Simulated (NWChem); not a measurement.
```json
[
 {"": "A", "SMILES": "[AsH2][Al]([F])[F]", "formula": "AlAsH2F2", "geometry optimised at": "PBE0/def2-SVP"},
 {"": "B", "SMILES": "[CH3][AlH2]", "formula": "CH5Al", "geometry optimised at": "PBE0/def2-SVP"},
 {"": "C", "SMILES": "[Cl][Ti]([OH])([Cl])[OH]", "formula": "TiH2O2Cl2", "geometry optimised at": "PBE-D3(BJ)/def2-SVP"},
 {"": "D", "SMILES": "[Cl][AlH][Cl]", "formula": "AlHCl2", "geometry optimised at": "PBE-D3(BJ)/def2-SVP"}
]
```

Question: Rank by dipole moment, lowest first, as NWChem gives it at PBE0/6-31G*. Flexible species stand in one conformer each, which need not be the lowest.

Answer: B (0.78 D), D (1.40 D), A (1.67 D), C (5.40 D)
